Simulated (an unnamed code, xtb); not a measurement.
Relaxing a trial structure of CH3AlFGe

The starting geometry of this gas-phase doublet was built from a drawn formula by distance geometry; its bonds are those of `F/[CH]=[Ge]/[AlH2]`.

```yaml
atoms:
  - { symbol: C, position_ang: [-1.4992, -0.1269, 3.5645] }
  - { symbol: Al, position_ang: [0.0068, -0.4302, 0.0515] }
  - { symbol: F, position_ang: [-1.3535, -0.3649, 4.9142] }
  - { symbol: Ge, position_ang: [-0.1144, -0.6736, 2.5159] }
  - { symbol: H, position_ang: [-2.3335, 0.3684, 3.1073] }
  - { symbol: H, position_ang: [-0.1770, 1.0171, -0.5413] }
  - { symbol: H, position_ang: [0.0183, -1.6971, -0.9193] }
```

**Question.** Predict what it relaxes into with r2SCAN-D4/def2-SVP.

**Answer.** A new bond forms, giving a structure given below by its coordinates. Contacts that close: C1–Al2 (3.83 → 2.19 Å).

The energy falls by 0.79 eV over 24 steps:

| step | E − E(last) (eV) |
| --- | --- |
| 1 | 0.788 |
| 4 | 0.508 |
| 6 | 0.437 |
| 9 | 0.383 |
| 11 | 0.348 |
| 14 | 0.280 |
| 16 | 0.210 |
| 19 | 0.045 |
| 21 | 0.006 |
| 24 | 0.000 |

Final geometry (Å):

```xyz
7

C    -1.1577   -0.2808    2.8345
Al   -0.4265   -0.2585    0.7701
F    -0.2807    0.0510    3.8298
Ge   -1.5952   -2.0498    2.3014
H    -1.8220    0.5832    2.6238
H    -1.1093    0.9688    0.0336
H     0.9389   -0.9212    0.2994
```

From the same start GFN2-xTB reaches the same bonding as this run.

No frequencies were run, so the end isn't proven a minimum. Open shells are spin-unrestricted. Run with the unnamed code, 3.4 min on 2 threads of Intel(R) Xeon(R) Platinum 8375C CPU @ 2.90GHz (Ice Lake) (shared host).
